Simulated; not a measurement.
A set of 12 reactions (substitution), with CCSD(T)/CBS values in kJ/mol:

```
                                                                  reaction     ΔE
                                       `CCBr` + `C[SeH]` → `CC[Se]C` + HBr  -10.9
            `CC[N](C)[AlH2]` + `CC[SiH2]S` → `CC[SiH2]SC` + `CC[NH][AlH2]`  -22.3
                               `CB(C)Cl` + `CC[Si]O` → `CC[Si]OC` + `CBCl`  111.7
             `CC(=O)CC(=O)c1ccccc1` + `N=O` → `O=Nc1ccccc1` + `CC(=O)CC=O`   14.6
         `[GaH2][CH2][GeH3]` + `[SiH3]S` → `[SiH3]S[CH2][GeH3]` + `[GaH3]`   62.7
                    `CCCC(C)O` + `[OH][Sn][F]` → `C[O][Sn][F]` + `CCC(C)O`   46.3
                    `C#C/C=C/C` + `[AlH2][SH]` → `C/C=C\[S][AlH2]` + `C#C`   42.3
`C[O][In]([OH])[OH]` + `OC1(F)C=C1` → `COC1(F)C=C1` + `[OH][In]([OH])[OH]`  -21.1
                    `C#[C][Al]([F])[F]` + `NCS` → `C#CSCN` + `[F][AlH][F]`   68.8
                     `N#COC(F)[SiH3]` + `O=CO` → `N#COC=O` + `OC(F)[SiH3]`   28.8
                 `C[SiH2]N[SiH3]` + `CNC=N` → `C/N=C/NC` + `[SiH3]N[SiH3]`   64.7
           `B/C=C/CC` + `O[SiH2]S[SiH2]F` → `CO[SiH2]S[SiH2]F` + `B/C=C/C`   59.2
```

Computed with an electronic-structure code on PBE0-D4/def2-TZVP structures; ΔE is electronic, products minus reactants. CBS: MP2 limit from def2 TZ/QZ plus the TZ coupled-cluster correction, frozen cores. This one scheme is used for every species. Double bonds are as drawn, so ΔE can hold a change between cis and trans. DFT in def2-TZVPP. B3LYP here is the variant with VWN-RPA as its local correlation; programs differ in this. Elements past krypton have def2 core potentials. For Br, Ga, Ge, In, Se, Sn outer-core shells are correlated without core-valence functions, which leaves a few kJ/mol of doubt a bond. Scalar relativity is left out up to krypton. One conformer a species, not always the lowest.

Q: Give the mean, mean absolute and largest difference (level minus CCSD(T)/CBS, kJ/mol) for: PBE-D4, r2SCAN-D4, PBE0-D4, ωB97X-V, B2PLYP, PBE, r2SCAN, B3LYP, HF/def2-TZVPP, MP2/def2-TZVPP, CCSD/def2-TZVPP, CCSD(T)/def2-TZVPP, MP2/def2-QZVPP, HF/CBS(def2). (Estimate.)

A: Computed: 
```
             level  mean  mean absolute  largest
            PBE-D4  -4.7            6.4    -26.9
         r2SCAN-D4  -2.5            5.0    -15.7
           PBE0-D4  -2.4            4.3    -17.2
           ωB97X-V  -2.8            4.4     -8.0
            B2PLYP  -1.8            5.5     15.0
               PBE  -3.9            7.5    -24.0
            r2SCAN  -2.4            5.4    -18.3
             B3LYP  -2.5            9.1     26.6
     HF/def2-TZVPP   0.5           11.1     33.6
    MP2/def2-TZVPP  -0.2            2.4     -7.0
   CCSD/def2-TZVPP   0.9            2.8      9.1
CCSD(T)/def2-TZVPP  -0.1            1.8      3.8
    MP2/def2-QZVPP  -0.3            2.6     -7.0
      HF/CBS(def2)   0.3           11.3     33.4
```

The largest T1 diagnostic in the set is 0.018, for `[OH][Sn][F]` (customary mark 0.02).

CCSD(T)/CBS is a level of theory with its own doubt, and the functionals carry their triple-zeta basis error, so these figures describe this set and don't rank the functionals.

Wall-clock times of runs on species here (2 to 22 atoms): PBE-D4/def2-TZVPP single point (48 runs), 0.4 to 4.7 s each on 2 to 4 threads, plus one NVIDIA H100 GPU for 5 of the runs; r2SCAN-D4/def2-TZVPP single point (48 runs), 0.65 to 8 s each on 2 to 4 threads, plus one NVIDIA H100 GPU for 5 of the runs; wB97X-V/def2-TZVPP single point (48 runs), 0.85 to 14 s each on 2 to 4 threads, plus one NVIDIA H100 GPU for 5 of the runs; MP2/def2-QZVPP single point (37 runs), 3.5 to 47 s each on 2 to 4 threads, plus one NVIDIA H100 GPU for 6 of the runs; PBE0-D4/def2-TZVP relaxation (48 runs), 2.2 to 63 s each on 2 to 4 threads, plus one NVIDIA H100 GPU for 6 of the runs; PBE0-D4/def2-TZVP vibrational analysis (39 runs), 3.5 s to 4.6 min each on 2 to 4 threads, plus one NVIDIA H100 GPU for one of the runs. They ran on various AMD EPYC, Arm Neoverse and Intel Xeon processors (where recorded). Some hosts and some GPUs were shared, so the times are rough. The program was a development build.
